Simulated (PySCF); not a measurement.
**Dipole response of Am⁵⁶⁺ (americium, charge +56)**

[Kr] 4d3, high-spin 4F determinant. Calculation: PySCF 2.14, in an even-tempered Gaussian basis (18 s from 8 bohr⁻², ratio 2.5; 14 p from 10 bohr⁻², ratio 2.5; 8 d from 10 bohr⁻², ratio 2.5; 4 f from 44 bohr⁻², ratio 2.7; 3 g from 66 bohr⁻², ratio 2.7); scalar relativity by spin-free X2C-1e. Coupled (time-dependent) response in atomic units; α is the mean over directions.

```
method  mean α (bohr³)  C₆ (like pair)      S(−4)
   UHF         0.01144        0.002091  3.729e-05
```

S(−4) is the Cauchy moment in α(ω) = α(0) + S(−4) ω² + …

Spin-orbit coupling is absent.

α(iu) at UHF:

```csv
u (hartree),α(iu) (bohr³)
0,0.01144
2.00,0.01130
4.00,0.01088
8.00,0.009538
12.0,0.008012
16.0,0.006661
20.0,0.005578
30.0,0.003821
40.0,0.002855
60.0,0.001875
100,0.001088
```

For an ion, C₆ is the dispersion term alone; charge-induced terms of lower order in 1/R come first.

Spin-orbit coupling is strong in this species (close to jj coupling), so the high-spin LS determinant is a model state, not a physical level.
